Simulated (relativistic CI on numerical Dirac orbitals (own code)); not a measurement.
**Line list: Electric-dipole lines, Cn108+**

Calculated at this level of theory: Dirac-Coulomb-Breit CI, separate exchange-only KLI orbitals for each configuration, a model potential for QED, unscaled Slater integrals (own radial code, finite nucleus).

CI space (outside the closed core 1s2): 2s², 2s2p, 2p², 2p3s, 2p3p, 2s3s, 2s3p, 2s3d, 2s4s, 2s4p, 2s4d, 2s4f, 2s5s, 2s5p, 3s², 2s5d, 2s5f, 2s5g, 3s3p, 3p². Levels of other configurations are missing.

| λ vac (Å) | Lower | Upper | A (s⁻¹) | gf | Branching (%) |
| --- | --- | --- | --- | --- | --- |
| 0.3546 | 2s2p ³P°1 [3] | 2s3d ³D2 [21] | 1.03e+16 | 9.71e-01 | 85.2 |
| 0.5132 | 2s2p ³P°2 [5] | 2s3d ³D3 [25] | 9.04e+15 | 2.50e+00 | 99.9 |
| 0.5162 | 2s2p ¹P°1 [6] | 2s3d ¹D2 [26] | 8.12e+15 | 1.62e+00 | 87.7 |
| 1.0281 | 2s2p ³P°2 [5] | 2p² ³P2 [9] | 9.60e+14 | 7.60e-01 | 50.8 |
| 1.0328 | 2s² ¹S0 [1] | 2s2p ¹P°1 [6] | 1.24e+15 | 5.97e-01 | 97.9 |
| 1.0361 | 2s2p ³P°1 [3] | 2p² ¹D2 [8] | 9.31e+14 | 7.49e-01 | 100.0 |
| 1.0428 | 2s2p ¹P°1 [6] | 2p² ³P2 [9] | 9.18e+14 | 7.48e-01 | 48.6 |
| 1.4229 | 2s3p ³P°2 [19] | 2s4d ³D3 [39] | 9.66e+14 | 2.05e+00 | 24.2 |
| 1.4238 | 2s3p ¹P°1 [20] | 2s4d ¹D2 [41] | 8.69e+14 | 1.32e+00 | 20.8 |
| 1.4289 | 2s3d ³D1 [22] | 2s4f ³F°2 [42] | 1.77e+15 | 2.70e+00 | 80.0 |
| 1.4293 | 2s3d ³D2 [21] | 2s4f ³F°3 [40] | 1.95e+15 | 4.19e+00 | 88.6 |
| 1.5291 | 2s3d ³D3 [25] | 2s4f ³F°4 [43] | 1.94e+15 | 6.11e+00 | 94.9 |
| 1.5334 | 2s3d ¹D2 [26] | 2s4f ¹F°3 [44] | 1.84e+15 | 4.53e+00 | 90.3 |
| 3.0609 | 2s4p ³P°2 [32] | 2s5d ³D3 [57] | 1.94e+14 | 1.91e+00 | 9.3 |
| 3.0704 | 2s4d ³D1 [33] | 2s5f ³F°2 [60] | 3.12e+14 | 2.20e+00 | 26.6 |
| 3.0713 | 2s4d ³D2 [34] | 2s5f ³F°3 [59] | 3.45e+14 | 3.42e+00 | 29.4 |
| 3.2574 | 2s4d ³D3 [39] | 2s5f ³F°4 [61] | 3.64e+14 | 5.22e+00 | 33.8 |
| 3.2645 | 2s4d ¹D2 [41] | 2s5f ¹F°3 [64] | 3.48e+14 | 3.89e+00 | 32.3 |
| 3.2652 | 2s4f ³F°3 [40] | 2s5g ³G4 [62] | 5.99e+14 | 8.62e+00 | 93.4 |
| 3.2665 | 2s4f ³F°2 [42] | 2s5g ³G3 [63] | 5.70e+14 | 6.39e+00 | 88.9 |
| 3.3518 | 2s4f ³F°4 [43] | 2s5g ³G5 [65] | 5.99e+14 | 1.11e+01 | 96.7 |
| 3.3537 | 2s4f ¹F°3 [44] | 2s5g ¹G4 [66] | 5.82e+14 | 8.83e+00 | 94.0 |
| 3.4776 | 2s3s ³S1 [11] | 2s3p ³P°2 [19] | 1.56e+14 | 1.41e+00 | 76.0 |
| 3.5117 | 2p3s ³P°1 [16] | 2p3p ³D2 [23] | 1.46e+14 | 1.35e+00 | 10.9 |
| 3.5275 | 2p3s ³P°2 [35] | 2p3p ³D3 [49] | 1.50e+14 | 1.96e+00 | 5.7 |
| 3.5541 | 2s3p ³P°1 [13] | 2s3d ³D2 [21] | 1.02e+14 | 9.64e-01 | 0.8 |
| 8.4715 | 2s4s ³S1 [27] | 2s4p ³P°2 [32] | 3.75e+13 | 2.02e+00 | 14.7 |
| 8.6407 | 2s4p ³P°1 [29] | 2s4d ³D2 [34] | 3.15e+13 | 1.76e+00 | 0.6 |
| 16.937 | 2s5s ³S1 [45] | 2s5p ³P°2 [53] | 1.20e+13 | 2.58e+00 | 5.6 |
| 17.243 | 2s5p ³P°1 [47] | 2s5d ³D2 [56] | 1.09e+13 | 2.42e+00 | 0.4 |

Terms are leading LS components. Brackets give the number of a level in order of energy, since labels repeat. The list gives strong lines, with weight on those to low levels, without lines whose two gauges differ by over a factor of 2.5, among the lowest 66 of 76 levels, so that lines to higher ones, which can be the strongest, are missing. Levels whose partners in the same complex of configurations lie outside the list can be far off, and so can their lines. Rates are taken at the computed energies, electric ones in the length gauge.

At this charge energies of transitions that change n are usually good to better than 1 %, and those within a shell (Δn = 0) to a few per cent.

LS names give the leading component of a level, which can be under half, so a name can repeat, a term be missing and a line seem to break the LS rules.

The run behind this needed 3 s of wall time on one thread (processor not recorded).
